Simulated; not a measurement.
Values are calculated unless marked as measured or tabulated.
Question: Pa61+, configuration [Ar] 3d10 4s2. Code: a radial shooting solver on a logarithmic mesh with Libxc functionals. Model: scalar-relativistic Kohn-Sham, PBE, spin-polarised, spherical densities, finite nucleus; Fermi nuclear charge, rms radius 5.6995 fm. Some entries of the table are withheld. Estimate them.

orbital,occ.,eigenvalue (eV),<r^2> (bohr^2),<r> (bohr)
1s,2,-116647.5,0.0002701,0.01388
2s,2,-24710.01,0.004023,0.05815
2p,6,-21236.70,0.003568,0.05397
3s,2,(1),0.02490,0.1476
3p,6,-7801.940,0.02621,0.1504
3d,10,-6976.765,(2),0.1359
4s,2,(3),0.09472,0.2901

Answer: 
(1) 3s eigenvalue (eV): -8781.434
(2) 3d <r^2> (bohr^2): 0.02145
(3) 4s eigenvalue (eV): -4357.738

The calculation behind this took 0.16 s (wall time) on one thread (processor not recorded).
